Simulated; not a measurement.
Ac2+, configuration [Rn] 7s0.5 7p0.5 (fractional occupations, a model configuration).

Calculated with a radial shooting solver on a logarithmic mesh with Libxc functionals: Dirac Kohn-Sham, PBE, spin-unpolarised, spherical densities, point nucleus; open shells fill j = l - 1/2 first.

Energy parts (eV):
| part | energy |
|---|---|
| total | -701656.24 |
| kinetic | 846350.48 |
| electron-nucleus | -1798093.55 |
| Hartree | 262335.89 |
| exchange-correlation | -12249.06 |

Orbitals (lengths in bohr, moments of r in powers of bohr; r(max) is where P^2 peaks; r(90%) holds 90 % of the orbital's charge):
| orbital | occ. | eigenvalue (eV) | <1/r> | r(max) | r(90%) | <r^4> | small-component weight |
|---|---|---|---|---|---|---|---|
| 1s1/2 | 2 | -106905.7 | 116.1 | 0.008600 | 0.0264 | 2.327e-07 | 1.18e-01 |
| 2s1/2 | 2 | -19725.55 | 29.12 | 0.05100 | 0.0938 | 0.00003214 | 2.77e-02 |
| 2p1/2 | 2 | -18995.95 | 29.01 | 0.03671 | 0.0815 | 0.00001858 | 2.78e-02 |
| 2p3/2 | 4 | -15744.52 | 21.93 | 0.04527 | 0.0945 | 0.00003335 | 2.38e-02 |
| 3s1/2 | 2 | -4928.597 | 10.62 | 0.1438 | 0.228 | 0.001147 | 9.44e-03 |
| 3p1/2 | 2 | -4598.387 | 10.52 | 0.1334 | 0.220 | 0.0009798 | 9.39e-03 |
| 3p3/2 | 4 | -3855.909 | 8.649 | 0.1504 | 0.244 | 0.001502 | 8.21e-03 |
| 3d3/2 | 4 | -3328.583 | 8.552 | 0.1160 | 0.219 | 0.0009603 | 8.11e-03 |
| 3d5/2 | 6 | -3175.500 | 8.163 | 0.1206 | 0.226 | 0.001087 | 7.81e-03 |
| 4s1/2 | 2 | -1235.303 | 4.541 | 0.3208 | 0.484 | 0.02378 | 3.37e-03 |
| 4p1/2 | 2 | -1088.288 | 4.427 | 0.3172 | 0.488 | 0.02447 | 3.27e-03 |
| 4p3/2 | 4 | -898.0998 | 3.785 | 0.3507 | 0.538 | 0.03630 | 2.82e-03 |
| 4d3/2 | 4 | -662.6451 | 3.600 | 0.3393 | 0.550 | 0.03908 | 2.61e-03 |
| 4d5/2 | 6 | -627.4084 | 3.464 | 0.3491 | 0.566 | 0.04369 | 2.50e-03 |
| 4f5/2 | 6 | -318.8997 | 3.180 | 0.3000 | 0.587 | 0.05058 | 2.16e-03 |
| 4f7/2 | 8 | -310.0251 | 3.129 | 0.3043 | 0.595 | 0.05346 | 2.11e-03 |
| 5s1/2 | 2 | -276.1435 | 1.982 | 0.6750 | 1.01 | 0.4594 | 1.04e-03 |
| 5p1/2 | 2 | -220.8957 | 1.868 | 0.6978 | 1.07 | 0.5669 | 9.45e-04 |
| 5p3/2 | 4 | -178.2433 | 1.633 | 0.7699 | 1.18 | 0.8518 | 7.96e-04 |
| 5d3/2 | 4 | -97.9116 | 1.403 | 0.8439 | 1.38 | 1.575 | 6.11e-04 |
| 5d5/2 | 6 | -91.7376 | 1.353 | 0.8683 | 1.42 | 1.785 | 5.79e-04 |
| 6s1/2 | 2 | -54.7340 | 0.8288 | 1.464 | 2.26 | 11.51 | 2.44e-04 |
| 6p1/2 | 2 | -39.3017 | 0.7313 | 1.609 | 2.56 | 18.81 | 1.94e-04 |
| 6p3/2 | 4 | -32.3691 | 0.6410 | 1.797 | 2.88 | 29.76 | 1.55e-04 |
| 6d3/2 | 0 | -14.9224 | 0.4465 | 2.399 | 4.21 | 132.9 | 7.68e-05 |
| 7s1/2 | 0.5 | -14.8859 | 0.3429 | 3.403 | 5.24 | 327.4 | 5.01e-05 |
| 6d5/2 | 0 | -14.3367 | 0.4308 | 2.483 | 4.35 | 151.5 | 7.19e-05 |
| 7p1/2 | 0.5 | -11.3108 | 0.2911 | 3.983 | 6.14 | 615.7 | 3.69e-05 |
| 7p3/2 | 0 | -10.1650 | 0.2648 | 4.396 | 6.70 | 872.2 | 3.17e-05 |

The highest occupied level is 7p1/2 at -11.311 eV. The configuration is held as typed, so some empty levels lie below it. The density falls to 0.001 e/bohr^3 at r = 4.64 bohr. Summed over all electrons, <r^2> = 70.58 bohr^2, which gives a Langevin (diamagnetic) susceptibility term of -55.9 x 10^-6 cm^3/mol.

Cost: the run behind this needed 0.27 s of wall time on one thread (processor not recorded).
